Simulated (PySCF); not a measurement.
One of the candidates below gave these computed data.

All candidates are C4H5NOS.

- Polarisability: 73.1 au [CAM-B3LYP/def2-SVPD]
- Triplet: lowest triplet excitation (Tamm–Dancoff): 4.02 eV [TDA CAM-B3LYP/def2-SVPD]
- Rotational structure: rotational constants A, B, C: 5.905, 1.461, 1.230 GHz [GFN2-xTB]
- UV, first state: lowest singlet excitation: 5.61 eV (221 nm, f = 0.004) [TDDFT CAM-B3LYP/def2-SVPD]
- Dipole: 1.08 D [CAM-B3LYP/def2-SVPD]
- UV, strongest line: among the 8 lowest singlet transitions: S2 at 5.65 eV (220 nm, f = 0.138) [TDDFT CAM-B3LYP/def2-SVPD]

The electronic properties come from PySCF, for the isolated species, density fitting. Levels stand in brackets. One conformer (not necessarily the lowest) at the GFN2-xTB geometry, without solvent, vibrations or thermal averaging.

Question: Which candidate is it?
A. `COc1cncs1`
B. `OCc1cnsc1`
C. `OCc1cncs1`

Answer: B. It is `OCc1cnsc1`. Numbering: `[OH:1][CH2:2][c:3]1[cH:4][n:5][s:6][cH:7]1`. Its formula, C4H5NOS, gives 3 degrees of unsaturation: 1 ring and 2 π bonds in the structure found (Kekulé form). The optimised geometry has point group C1 and is an asymmetric top.

The others, at the same levels:
- `OCc1cncs1` fails: its computed lowest singlet excitation is 5.40 eV (230 nm, f = 0.001) (against 5.61 eV), lowest triplet excitation (Tamm–Dancoff) is 3.82 eV (against 4.02 eV) and rotational constant A is 4.604 GHz (against 5.905 GHz).
- `COc1cncs1` fails: its computed lowest singlet excitation is 5.32 eV (233 nm, f = 0.134) (against 5.61 eV), lowest triplet excitation (Tamm–Dancoff) is 3.57 eV (against 4.02 eV) and rotational constant A is 5.014 GHz (against 5.905 GHz).

Each candidate is one conformer, not necessarily the lowest. The conformers computed, where there is a choice (atom-mapped SMILES and torsion angles):
- `[OH:1][CH2:2][c:3]1[cH:4][n:5][s:6][cH:7]1`: O1–C2–C3–C4 -130°, H–O1–C2–C3 60°
- `[OH:1][CH2:2][c:3]1[cH:4][n:5][cH:6][s:7]1`: O1–C2–C3–C4 93°, H–O1–C2–C3 -58°
- `[CH3:1][O:2][c:3]1[cH:4][n:5][cH:6][s:7]1`: C1–O2–C3–C4 176°

Time and hardware: 3 timed runs behind this (TDDFT CAM-B3LYP/def2-SVPD; inputs of 12 atoms) needed 32 to 58 s of wall time each, on one thread of Arm Neoverse N1 (where recorded). Some hosts were shared with other jobs, which can slow a run.
